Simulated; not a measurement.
Values are calculated unless marked as measured or tabulated.
Db4.2+, configuration [Kr] 4d10 4f14 5s1.8 5p6 5d10 5f14 6s2 6p6 6d1 (fractional occupations, a model configuration).

Code: a radial shooting solver on a logarithmic mesh with Libxc functionals. Model: Dirac Kohn-Sham, LDA (Slater exchange, Perdew-Wang correlation), spin-unpolarised, spherical densities, point nucleus; open shells fill j = l - 1/2 first.

Energy parts (eV):
total: -1082095.68
kinetic: 1465104.02
electron-nucleus: -2920397.70
Hartree: 389456.10
exchange-correlation: -16258.10

Orbitals (lengths in bohr, moments of r in powers of bohr; <r^-3> diverges for s and p1/2):
\begin{tabular}{lrrr}
orbital & occ. & eigenvalue (eV) & <r^-3> \\ \hline
1s1/2 & 2 & -161744.8 & - \\
2s1/2 & 2 & -31906.17 & - \\
2p1/2 & 2 & -30867.71 & - \\
2p3/2 & 4 & -23282.15 & 57730 \\
3s1/2 & 2 & -8412.658 & - \\
3p1/2 & 2 & -7946.619 & - \\
3p3/2 & 4 & -6139.064 & 15200 \\
3d3/2 & 4 & -5452.447 & 2742 \\
3d5/2 & 6 & -5120.719 & 1928 \\
4s1/2 & 2 & -2338.345 & - \\
4p1/2 & 2 & -2121.936 & - \\
4p3/2 & 4 & -1620.301 & 4308 \\
4d3/2 & 4 & -1293.451 & 750.9 \\
4d5/2 & 6 & -1207.595 & 510.6 \\
4f5/2 & 6 & -776.6877 & 135.6 \\
4f7/2 & 8 & -752.1600 & 124.3 \\
5s1/2 & 1.8 & -594.9627 & - \\
5p1/2 & 2 & -503.2719 & - \\
5p3/2 & 4 & -366.5578 & 1165 \\
5d3/2 & 4 & -236.1463 & 178.0 \\
5d5/2 & 6 & -216.2784 & 118.2 \\
5f5/2 & 6 & -68.6883 & 19.75 \\
5f7/2 & 8 & -65.2703 & 17.62 \\
6s1/2 & 2 & -127.1680 & - \\
6p1/2 & 2 & -97.9235 & - \\
6p3/2 & 4 & -74.0592 & 191.2 \\
6d3/2 & 1 & -42.1002 & 18.11 \\
6d5/2 & 0 & -40.1155 & 11.79 \\
\end{tabular}

The highest occupied level is 6d3/2 at -42.100 eV. Summed over all electrons, <r^2> = 43.68 bohr^2, which gives a Langevin (diamagnetic) susceptibility term of -34.6 x 10^-6 cm^3/mol. The density falls to 0.001 e/bohr^3 at r = 3.20 bohr.

Cost: the calculation behind this took 0.31 s (wall time) on one thread (processor not recorded).
